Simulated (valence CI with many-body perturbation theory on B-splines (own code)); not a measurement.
Values are calculated unless marked as measured or tabulated.
## Energy levels of At LXXX

Method: valence CI with perturbative core correlation (CI+MBPT): four valence electrons over a frozen Dirac-Fock core [He], a basis of 9 s, 9 p, 8 d, 6 f, 3 g, 1 h functions for each j, with the one-electron correlation potential Σ1, the two-electron term Σ2, the three-electron term Σ3, Breit, model QED; selected CI, second order for the rest, scaled by the run's own slope (own B-spline code, finite nucleus).

No measured spectrum was set against this ion. As an estimate, large intervals hold to a few tenths of a per cent, small ones and those within an open d or f shell to about a per cent.

Levels 1 to 40 of 40, with energies above the lowest level, (2s^2 2p1/2^2) J=0. "Leading %" is the weight of the configuration and term that name the level; weights of strongly mixed levels are sums over their largest components and can fall short, so below about 35 % the name and the second component can differ from the true leading terms, or belong to a minority configuration. In the jj column 3d3/2^4 stands for four electrons in 3d with j = 3/2.

| No. | Configuration | Term | J | E (× 10³ cm⁻¹) | Leading % | Leading jj | Second component |
| --- | --- | --- | --- | --- | --- | --- | --- |
| 1 | 2s2 2p2 | 3P | 0 | 0.00 | 68 | 2s^2 2p1/2^2 (100 %) | 32 % 2s2 2p2 1S |
| 2 | 2s2 2p2 | 3P | 1 | 21883 | 100 | 2s^2 2p1/2 2p3/2 (100 %) |  |
| 3 | 2s2 2p2 | 1D | 2 | 22026 | 66 | 2s^2 2p1/2 2p3/2 (100 %) | 34 % 2s2 2p2 3P |
| 4 | 2s 2p3 | 3P° | 2 | 24976 | 49 | 2s 2p1/2^2 2p3/2 (100 %) | 24 % 2s 2p3 5S° |
| 5 | 2s 2p3 | 1P° | 1 | 25835 | 32 | 2s 2p1/2^2 2p3/2 (100 %) | 30 % 2s 2p3 3D° |
| 6 | 2s2 2p2 | 3P | 2 | 44204 | 65 | 2s^2 2p3/2^2 (99 %) | 34 % 2s2 2p2 1D |
| 7 | 2s2 2p2 | 1S | 0 | 44828 | 67 | 2s^2 2p3/2^2 (99 %) | 32 % 2s2 2p2 3P |
| 8 | 2s 2p3 | 5S° | 2 | 46595 | 51 | 2s 2p1/2 2p3/2^2 (100 %) | 46 % 2s 2p3 3D° |
| 9 | 2s 2p3 | 3D° | 3 | 46970 | 100 | 2s 2p1/2 2p3/2^2 (100 %) |  |
| 10 | 2s 2p3 | 3P° | 0 | 47637 | 100 | 2s 2p1/2 2p3/2^2 (100 %) |  |
| 11 | 2s 2p3 | 3S° | 1 | 47856 | 54 | 2s 2p1/2 2p3/2^2 (100 %) | 44 % 2s 2p3 3D° |
| 12 | 2s 2p3 | 1D° | 2 | 47912 | 74 | 2s 2p1/2 2p3/2^2 (100 %) | 21 % 2s 2p3 3D° |
| 13 | 2s 2p3 | 3P° | 1 | 47961 | 65 | 2s 2p1/2 2p3/2^2 (100 %) | 33 % 2s 2p3 1P° |
| 14 | 2p4 | 3P | 2 | 51182 | 67 | 2p1/2^2 2p3/2^2 (99 %) | 32 % 2p4 1D |
| 15 | 2p4 | 1S | 0 | 51824 | 65 | 2p1/2^2 2p3/2^2 (99 %) | 34 % 2p4 3P |
| 16 | 2s 2p3 | 3P° | 2 | 69503 | 51 | 2s 2p3/2^3 (100 %) | 20 % 2s 2p3 5S° |
| 17 | 2s 2p3 | 1P° | 1 | 70352 | 35 | 2s 2p3/2^3 (100 %) | 26 % 2s 2p3 3D° |
| 18 | 2p4 | 3P | 1 | 73256 | 100 | 2p1/2 2p3/2^3 (100 %) |  |
| 19 | 2p4 | 1D | 2 | 73399 | 68 | 2p1/2 2p3/2^3 (100 %) | 32 % 2p4 3P |
| 20 | 2p4 | 3P | 0 | 95878 | 66 | 2p3/2^4 (100 %) | 34 % 2p4 1S |
| 21 | 2s2 2p 3s | 3P° | 0 | 117200 | 100 | 2s^2 2p1/2 3s (100 %) |  |
| 22 | 2s2 2p 3s | 3P° | 1 | 117230 | 67 | 2s^2 2p1/2 3s (100 %) | 33 % 2s2 2p 3s 1P° |
| 23 | 2s2 2p 3p | 3D | 1 | 118090 | 74 | 2s^2 2p1/2 3p1/2 (100 %) | 22 % 2s2 2p 3p 1P |
| 24 | 2s2 2p 3p | 3P | 0 | 118590 | 67 | 2s^2 2p1/2 3p1/2 (99 %) | 32 % 2s2 2p 3p 1S |
| 25 | 2s 2p2 3s | 5P | 1 | 120060 | 40 | 2s 2p1/2^2 3s (100 %) | 32 % 2s 2p2 3s 3S |
| 26 | 2s 2p2 3s | 3P | 0 | 120450 | 67 | 2s 2p1/2^2 3s (99 %) | 32 % 2s 2p2 3s 1S |
| 27 | 2s 2p2 3p | 3P° | 1 | 121040 | 33 | 2s 2p1/2^2 3p1/2 (100 %) | 20 % 2s 2p2 3p 5D° |
| 28 | 2s 2p2 3p | 3P° | 0 | 121050 | 53 | 2s 2p1/2^2 3p1/2 (100 %) | 40 % 2s 2p2 3p 5D° |
| 29 | 2s2 2p 3p | 3D | 2 | 124780 | 51 | 2s^2 2p1/2 3p3/2 (100 %) | 32 % 2s2 2p 3p 1D |
| 30 | 2s2 2p 3p | 3P | 1 | 124790 | 49 | 2s^2 2p1/2 3p3/2 (100 %) | 30 % 2s2 2p 3p 3S |
| 31 | 2s2 2p 3d | 3F° | 2 | 125400 | 75 | 2s^2 2p1/2 3d3/2 (100 %) | 20 % 2s2 2p 3d 1D° |
| 32 | 2s2 2p 3d | 3D° | 1 | 125630 | 50 | 2s^2 2p1/2 3d3/2 (100 %) | 33 % 2s2 2p 3d 1P° |
| 33 | 2s2 2p 3d | 3P° | 2 | 127130 | 46 | 2s^2 2p1/2 3d5/2 (95 %) | 34 % 2s2 2p 3d 3D° |
| 34 | 2s2 2p 3d | 3F° | 3 | 127180 | 45 | 2s^2 2p1/2 3d5/2 (100 %) | 32 % 2s2 2p 3d 1F° |
| 35 | 2s 2p2 3p | 3P° | 2 | 127680 | 36 | 2s 2p1/2^2 3p3/2 (95 %) | 17 % 2s 2p2 3p 5P° |
| 36 | 2s 2p2 3p | 3D° | 1 | 127720 | 29 | 2s 2p1/2^2 3p3/2 (100 %) | 22 % 2s 2p2 3p 1P° |
| 37 | 2s 2p2 3d | 3D | 1 | 128290 | 48 | 2s 2p1/2^2 3d3/2 (100 %) | 34 % 2s 2p2 3d 5F |
| 38 | 2s 2p2 3d | 3D | 2 | 128330 | 30 | 2s 2p1/2^2 3d3/2 (100 %) | 15 % 2s 2p2 3d 3F |
| 39 | 2s 2p2 3d | 3D | 3 | 129990 | 39 | 2s 2p1/2^2 3d5/2 (100 %) | 16 % 2s 2p2 3d 5D |
| 40 | 2s 2p2 3d | 3D | 2 | 130150 | 26 | 2s 2p1/2^2 3d5/2 (100 %) | 24 % 2s 2p2 3d 3F |

The ionisation energy to 2s2 2p 2P°_1/2 of the next ion comes out as 25580 eV (NIST: 25580 ± 140 eV (theoretical)). All 40 levels together are meant to be complete up to 130410 × 10³ cm⁻¹.

Time and hardware: the run behind this took 19 s (wall time) on one thread of Arm Neoverse V1. The host was shared, so the time is rough.
